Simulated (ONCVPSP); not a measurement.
# What one change does to a pseudopotential (curium, ONCV)

curium (Cm), optimised norm-conserving Vanderbilt (ONCV), made with ONCVPSP 4.0.1 (PBE, scalar-relativistic). Core [Xe] 4f14 5d10, reference 5f7 6s2 6p6 6d1 7s1.5 (charge +0.5). Waves: 6s+7s: rc 2.60 bohr, ncon 3, nbas 7, qcut 3.6 1/bohr, 2 projectors; 6p: rc 2.45 bohr, ncon 3, nbas 7, qcut 5.8 1/bohr, 2 projectors, debl 1.1 Ha; 6d: rc 4.00 bohr, ncon 5, nbas 10, qcut 3.7 1/bohr, 2 projectors, debl 2 Ha; 5f: rc 1.15 bohr, ncon 5, nbas 10, qcut 8.4 1/bohr, 2 projectors, debl 2.3 Ha. Local part: polynomial inside 0.95 bohr (lpopt 5, dvloc0 1 Ha). Core correction: Teter function, fcfact 1.75, rcfact 1.3.

All-electron outer shells of the reference configuration (PBE, scalar-relativistic, ld1.x):

| shell | level (eV) | outermost node (bohr) | outermost maximum (bohr) |
| --- | --- | --- | --- |
| 5d | -124.10 | 0.40 | 0.73 |
| 6s | -59.12 | 0.72 | 1.23 |
| 6p | -29.02 | 0.82 | 1.49 |
| 5f | -9.86 | 0.40 | 0.91 |
| 7s | -7.12 | 1.60 | 3.19 |
| 6d | -4.79 | 0.98 | 2.22 |

Change: s: qcut 3.5; p: qcut 5.6; d: qcut 3.6; f: qcut 8.1.

Cutoffs: the cutoffs (Ha) at which the residual kinetic energy of the hardest occupied pseudo-wave falls to 1 and 0.1 mHa per electron; they do not see the model core or the augmentation charge, which bear on the density cutoff. Errors are all-electron minus pseudo energies relative to the spin-unpolarised reference configuration.

Question: Predict the effect on cutoff, ghosts and configuration errors.

Answer: The potential gets neither clearly harder nor softer (304 Ha and 335 Ha → 309 Ha and 338 Ha); both files keep a bound ghost (d, f, p, s); of the 4 tests that both files solve, the error grows in 1 and shrinks in 0 by more than 15 % and 0.3 meV (median size 4.4 → 5.3 meV); the range in which the d phases agree narrows (upper end 4.4 → 0.4).

| quantity | base | changed |
| --- | --- | --- |
| cutoff, loose | 304 Ha | 309 Ha |
| cutoff, tight | 335 Ha | 338 Ha |
| loose cutoff by channel | s 4.1 Ha, p 8.5 Ha, d 4.8 Ha, f 304 Ha | s 4.1 Ha, p 6.1 Ha, d 4.7 Ha, f 309 Ha |
| bound ghosts | s, p, d, f | s, p, d, f |
| GHOST(+) flags under 300 eV | none | none |
| error for 5f7 6s2 6p6 6d1 7s2, meV [ΔE -2.90 eV] | +1.3 | +1.2 |
| error for 5f7 6s2 6p6 6d1 7s1, meV [ΔE 4.24 eV] | -2.8 | -2.9 |
| error for 5f7 6s2 6p6 6d1 7s0, meV [ΔE 17.07 eV] | -17 | -18 |
| error for 5f7 6s2 6p6 6d0 7s2 7p1, meV [ΔE -1.55 eV] | +5.9 | +7.7 |
| s: phases at 2.64 bohr within 0.05 rad from the reference energy up to (Ha; the scan ends near 5) | 1.5 | 1.5 |
| p: phases at 2.49 bohr within 0.05 rad from the reference energy up to (Ha; the scan ends near 5) | 4.6 | 4.5 |
| d: phases at 4.06 bohr within 0.05 rad from the reference energy up to (Ha; the scan ends near 5) | 4.4 | 0.4 |
| f: phases at 1.16 bohr within 0.05 rad from the reference energy up to (Ha; the scan ends near 5) | to the end of the scan | to the end of the scan |
| rms error of d²Exc/dni dnj with the model core, mHa | 2.85 | 2.85 |

 A true bound ghost makes a file unfit for plane-wave use even where its test errors are small: the radial tests pick states by their node count and pass the ghost by.

Of two timed runs behind this, the shorter needed 7.6 s of wall time and the longer 8 s, on one thread (processor not recorded).
